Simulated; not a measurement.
Results at the PBE0-D4/def2-TZVP geometry: HOMO–LUMO gap (B3LYP/def2-TZVPP) 4.70 eV; LUMO energy (ωB97M-V/def2-TZVPP) -0.50 eV; HOMO–LUMO gap (ωB97M-V/def2-TZVPP) 9.15 eV.

Q: Which molecule gave them?
A. `N=[CH][Ga]([F])[SiH3]`
B. `C/C(F)=[CH]\[ZnH]`
C. `C[NH][SnH2][OH]`
D. `FB1[SiH2]BCS1`

A: D. The others give `N=[CH][Ga]([F])[SiH3]`: 4.24, -0.53, 8.70; `C/C(F)=[CH]\[ZnH]`: 5.98, 0.72, 10.16; `C[NH][SnH2][OH]`: 5.98, 1.33, 10.33.

B3LYP here is the variant with VWN-RPA as its local correlation; programs differ in this.

Wall-clock time of a run on species here: PBE0-D4/def2-TZVP vibrational analysis, 2.8 min. It ran on 4 threads (processor not recorded). Development build of the program.
